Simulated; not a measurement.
Ta(NEt)(OSiH3)3 (C₂H₁₄NO₃Si₃Ta). Total charge 0; singlet. Geometry r2SCAN-D4/def2-SVP; atoms count from 1.

```xyz
24

Ta    0.5581   -0.1444   -0.7641
N    -0.0807   -0.0928    0.8981
C    -0.6540   -0.0201    2.2024
C    -2.0423    0.6164    2.1927
H    -0.7170   -1.0363    2.6391
H     0.0130    0.5576    2.8721
H    -2.4621    0.6612    3.2104
H    -1.9967    1.6418    1.7926
H    -2.7303    0.0349    1.5591
O    -0.5791    0.9579   -1.8584
Si   -1.8783    1.9874   -2.0608
H    -2.1217    2.1772   -3.5192
H    -1.5797    3.3082   -1.4326
H    -3.0980    1.4044   -1.4276
O     0.5107   -1.9756   -1.3587
Si    0.1540   -3.5981   -1.2014
H     1.1429   -4.3913   -1.9877
H    -1.2195   -3.8593   -1.7250
H     0.2231   -4.0042    0.2342
O     2.3590    0.5364   -0.7304
Si    3.7379    1.1676   -0.0358
H     4.0853    2.4495   -0.7143
H     4.8605    0.1998   -0.2031
H     3.5149    1.4218    1.4184
```

In the def2 sets Ta takes a core potential; there is no spin–orbit coupling. Single mean-field runs in def2-TZVP are fitted with def2-universal-jkfit.

(1) Estimate the Mulliken populations from the PBE0/def2-TZVP orbitals of the program.

(2) And the Mayer bond orders between heavy atoms (over 0.3)?

## Answers

(1) 
```json
{"atom": "Ta1", "charge (e)": "1.38", "d electrons": "2.65"}
{"atom": "N2", "charge (e)": "-0.49", "d electrons": "–"}
{"atom": "C3", "charge (e)": "-0.08", "d electrons": "–"}
{"atom": "C4", "charge (e)": "-0.34", "d electrons": "–"}
{"atom": "H5", "charge (e)": "0.11", "d electrons": "–"}
{"atom": "H6", "charge (e)": "0.11", "d electrons": "–"}
{"atom": "H7", "charge (e)": "0.12", "d electrons": "–"}
{"atom": "H8", "charge (e)": "0.11", "d electrons": "–"}
{"atom": "H9", "charge (e)": "0.12", "d electrons": "–"}
{"atom": "O10", "charge (e)": "-0.56", "d electrons": "–"}
{"atom": "Si11", "charge (e)": "0.30", "d electrons": "–"}
{"atom": "H12", "charge (e)": "-0.03", "d electrons": "–"}
{"atom": "H13", "charge (e)": "-0.03", "d electrons": "–"}
{"atom": "H14", "charge (e)": "-0.03", "d electrons": "–"}
{"atom": "O15", "charge (e)": "-0.56", "d electrons": "–"}
{"atom": "Si16", "charge (e)": "0.30", "d electrons": "–"}
{"atom": "H17", "charge (e)": "-0.03", "d electrons": "–"}
{"atom": "H18", "charge (e)": "-0.03", "d electrons": "–"}
{"atom": "H19", "charge (e)": "-0.03", "d electrons": "–"}
{"atom": "O20", "charge (e)": "-0.55", "d electrons": "–"}
{"atom": "Si21", "charge (e)": "0.30", "d electrons": "–"}
{"atom": "H22", "charge (e)": "-0.03", "d electrons": "–"}
{"atom": "H23", "charge (e)": "-0.03", "d electrons": "–"}
{"atom": "H24", "charge (e)": "-0.03", "d electrons": "–"}
```
Mulliken values depend strongly on the basis.

(2) Ta1–N2 2.15 (1.78 Å); Ta1–O10 0.99 (1.93 Å); Ta1–O15 0.98 (1.93 Å); Ta1–O20 0.99 (1.93 Å); N2–C3 0.94 (1.43 Å); C3–C4 0.99 (1.53 Å); O10–Si11 1.12 (1.67 Å); O15–Si16 1.12 (1.67 Å); O20–Si21 1.13 (1.67 Å).
